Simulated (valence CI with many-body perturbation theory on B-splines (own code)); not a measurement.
**E1 transitions of Hs95+**

Level of theory: valence CI with perturbative core correlation (CI+MBPT): three valence electrons over a frozen Dirac-Fock core [Ne], a basis of 11 s, 11 p, 10 d, 8 f, 5 g, 2 h functions for each j, with the one-electron correlation potential Σ1, the two-electron term Σ2, the three-electron term Σ3, Breit, model QED; selected CI, second order for the rest, scaled by the run's own slope (own B-spline code, finite nucleus).

No measured spectrum was set against this ion. As an estimate, large intervals hold to a few tenths of a per cent, small ones and those within an open d or f shell to about a per cent.

Lines 101 to 150 of 571 in falling wavelength, among levels below 10072 eV, chosen from the strongest by gf and those to the six lowest levels. Wavelengths and rates use the calculated energies. Electric multipoles are in the length gauge with retardation, E1 and E2 with the static RPA response of the core. Weak lines are less certain than strong ones. Lines between different terms over intervals too small for the method are left out, as are lines whose strength nearly cancels. The highest levels of a list are the least certain.

Levels are named by their leading jj configuration (3d3/2^4 stands for four electrons in 3d with j = 3/2), which in mixed levels can hold well under half, so a name can repeat and another be missing. Letters in brackets count levels of one name in rising energy.

| λ vac (Å) | Upper | Lower | A (s⁻¹) | S (a.u.) |
| --- | --- | --- | --- | --- |
| 15.03 | (3p3/2 3d5/2^2) J=1/2 | (3p3/2^2 3d5/2) J=1/2 | 4.47e+12 | 1.50e-02 |
| 15.03 | (3d3/2 3d5/2^2) J=5/2 [b] | (3p3/2 3d3/2 3d5/2) J=7/2 [c] | 7.85e+11 | 7.90e-03 |
| 15.02 | (3d3/2^2 3d5/2) J=3/2 | (3p3/2 3d3/2^2) J=3/2 [a] | 1.29e+12 | 8.62e-03 |
| 15.02 | (3p3/2 3d5/2^2) J=3/2 [b] | (3p3/2^2 3d5/2) J=5/2 [b] | 1.95e+12 | 1.31e-02 |
| 15.01 | (3s 3d5/2^2) J=1/2 | (3s 3p3/2 3d5/2) J=3/2 [b] | 3.01e+12 | 1.00e-02 |
| 15.00 | (3s 3p3/2 3d5/2) J=5/2 [b] | (3s 3p3/2^2) J=3/2 | 3.84e+12 | 3.84e-02 |
| 15.00 | (3s 3d3/2 3d5/2) J=5/2 [a] | (3s 3p3/2 3d3/2) J=3/2 [a] | 2.07e+12 | 2.07e-02 |
| 15.00 | (3p1/2 3d3/2 3d5/2) J=3/2 [a] | (3p1/2 3p3/2 3d3/2) J=3/2 [a] | 1.31e+12 | 8.76e-03 |
| 15.00 | (3p1/2 3p3/2 3d5/2) J=3/2 [b] | (3p1/2 3p3/2^2) J=1/2 | 1.54e+12 | 1.03e-02 |
| 14.99 | (3p1/2 3d3/2 3d5/2) J=7/2 [a] | (3p1/2 3p3/2 3d3/2) J=5/2 [a] | 1.46e+12 | 1.94e-02 |
| 14.98 | (3s 3p1/2 3d5/2) J=5/2 [b] | (3s 3p1/2 3p3/2) J=3/2 [b] | 1.33e+12 | 1.32e-02 |
| 14.98 | (3p3/2^2 3d5/2) J=5/2 [b] | (3p3/2^3) J=3/2 | 4.55e+12 | 4.53e-02 |
| 14.97 | (3p3/2 3d3/2 3d5/2) J=9/2 [b] | (3p3/2^2 3d3/2) J=7/2 | 3.92e+12 | 6.49e-02 |
| 14.96 | (3p3/2 3d3/2 3d5/2) J=3/2 [b] | (3p3/2^2 3d3/2) J=1/2 | 2.23e+12 | 1.48e-02 |
| 14.96 | (3s 3d5/2^2) J=5/2 | (3s 3p3/2 3d5/2) J=3/2 [a] | 6.98e+11 | 6.92e-03 |
| 14.95 | (3d3/2 3d5/2^2) J=3/2 [a] | (3p3/2 3d3/2 3d5/2) J=3/2 [a] | 1.85e+12 | 1.22e-02 |
| 14.93 | (3p1/2 3p3/2 3d5/2) J=5/2 [a] | (3s 3p3/2 3d3/2) J=5/2 [a] | 1.18e+12 | 1.17e-02 |
| 14.93 | (3d3/2 3d5/2^2) J=7/2 [a] | (3p3/2 3d3/2 3d5/2) J=7/2 [a] | 1.33e+12 | 1.75e-02 |
| 14.93 | (3s^2 3d5/2) J=5/2 | (3s^2 3p3/2) J=3/2 | 2.48e+12 | 2.44e-02 |
| 14.91 | (3s 3p1/2 3d5/2) J=3/2 | (3s 3p1/2 3p3/2) J=3/2 [b] | 4.11e+11 | 2.69e-03 |
| 14.91 | (3d3/2 3d5/2^2) J=11/2 | (3p3/2 3d3/2 3d5/2) J=11/2 | 1.08e+12 | 2.13e-02 |
| 14.91 | (3p3/2 3d5/2^2) J=3/2 [b] | (3p3/2^2 3d5/2) J=3/2 | 4.34e+12 | 2.84e-02 |
| 14.91 | (3d3/2 3d5/2^2) J=3/2 [b] | (3p3/2 3d3/2 3d5/2) J=5/2 [d] | 2.69e+12 | 1.76e-02 |
| 14.91 | (3p1/2 3d3/2 3d5/2) J=5/2 [a] | (3p1/2 3p3/2 3d3/2) J=5/2 [a] | 8.23e+11 | 8.07e-03 |
| 14.90 | (3s 3p1/2 3d5/2) J=7/2 | (3s 3p1/2 3p3/2) J=5/2 | 2.09e+12 | 2.73e-02 |
| 14.88 | (3s 3p3/2 3d5/2) J=7/2 [a] | (3s 3p3/2^2) J=5/2 | 2.87e+12 | 3.73e-02 |
| 14.85 | (3p3/2 3d3/2 3d5/2) J=5/2 [c] | (3p3/2^2 3d3/2) J=3/2 [a] | 1.56e+12 | 1.51e-02 |
| 14.85 | (3s 3p3/2 3d5/2) J=3/2 [b] | (3s 3p3/2^2) J=1/2 | 1.94e+12 | 1.25e-02 |
| 14.85 | (3p1/2^2 3d5/2) J=5/2 | (3p1/2^2 3p3/2) J=3/2 | 1.42e+12 | 1.37e-02 |
| 14.84 | (3p1/2 3p3/2 3d5/2) J=5/2 [b] | (3p1/2 3p3/2^2) J=3/2 | 2.80e+12 | 2.71e-02 |
| 14.82 | (3s 3p1/2 3d5/2) J=5/2 [a] | (3s 3p1/2 3p3/2) J=3/2 [a] | 2.30e+12 | 2.22e-02 |
| 14.81 | (3p1/2 3d3/2 3d5/2) J=5/2 [b] | (3s 3d3/2^2) J=3/2 | 7.71e+11 | 7.41e-03 |
| 14.78 | (3p1/2 3d3/2 3d5/2) J=7/2 [b] | (3p1/2 3p3/2 3d3/2) J=5/2 [b] | 1.64e+12 | 2.09e-02 |
| 14.77 | (3d3/2 3d5/2^2) J=7/2 [b] | (3p3/2 3d3/2 3d5/2) J=7/2 [b] | 1.94e+12 | 2.47e-02 |
| 14.74 | (3s 3d3/2 3d5/2) J=7/2 [a] | (3s 3p3/2 3d3/2) J=5/2 [a] | 2.47e+12 | 3.13e-02 |
| 14.72 | (3p1/2 3d3/2 3d5/2) J=3/2 [b] | (3p1/2 3p3/2 3d3/2) J=1/2 [b] | 1.25e+12 | 7.89e-03 |
| 14.72 | (3s 3d3/2 3d5/2) J=3/2 [a] | (3s 3p3/2 3d3/2) J=1/2 [a] | 1.63e+12 | 1.03e-02 |
| 14.72 | (3p3/2 3d3/2 3d5/2) J=3/2 [b] | (3p3/2^2 3d3/2) J=3/2 [a] | 1.33e+12 | 8.35e-03 |
| 14.72 | (3p1/2 3d5/2^2) J=1/2 | (3p1/2 3p3/2 3d5/2) J=3/2 [b] | 2.86e+12 | 9.00e-03 |
| 14.71 | (3p1/2 3d5/2^2) J=7/2 | (3p1/2 3p3/2 3d5/2) J=7/2 | 9.45e+11 | 1.19e-02 |
| 14.67 | (3p1/2 3d5/2^2) J=3/2 | (3p1/2 3p3/2 3d5/2) J=3/2 [a] | 2.28e+12 | 1.42e-02 |
| 14.65 | (3d3/2 3d5/2^2) J=9/2 | (3p3/2 3d3/2 3d5/2) J=9/2 [a] | 1.11e+12 | 1.72e-02 |
| 14.63 | (3p1/2 3d5/2^2) J=9/2 | (3p1/2 3p3/2 3d5/2) J=9/2 | 9.47e+11 | 1.46e-02 |
| 14.62 | (3p1/2 3d5/2^2) J=5/2 | (3p1/2 3p3/2 3d5/2) J=5/2 [a] | 2.23e+12 | 2.06e-02 |
| 14.60 | (3s 3p1/2 3d5/2) J=5/2 [b] | (3s 3p1/2 3p3/2) J=5/2 | 4.33e+11 | 3.99e-03 |
| 14.59 | (3s 3d5/2^2) J=5/2 | (3s 3p3/2 3d5/2) J=5/2 [a] | 2.99e+12 | 2.75e-02 |
| 14.56 | (3s 3d5/2^2) J=3/2 | (3s 3p3/2 3d5/2) J=3/2 [a] | 1.75e+12 | 1.06e-02 |
| 14.53 | (3s 3p1/2 3d5/2) J=3/2 | (3s 3p1/2 3p3/2) J=5/2 | 5.09e+10 | 3.08e-04 |
| 14.52 | (3s 3d3/2 3d5/2) J=9/2 | (3s 3p3/2 3d3/2) J=7/2 | 2.17e+12 | 3.28e-02 |
| 14.43 | (3s 3d5/2^2) J=9/2 | (3s 3p3/2 3d5/2) J=9/2 | 1.32e+12 | 1.96e-02 |

Timing: the calculation behind this took 89 s (wall time) on one thread of Arm Neoverse V1. The host was shared with other jobs.
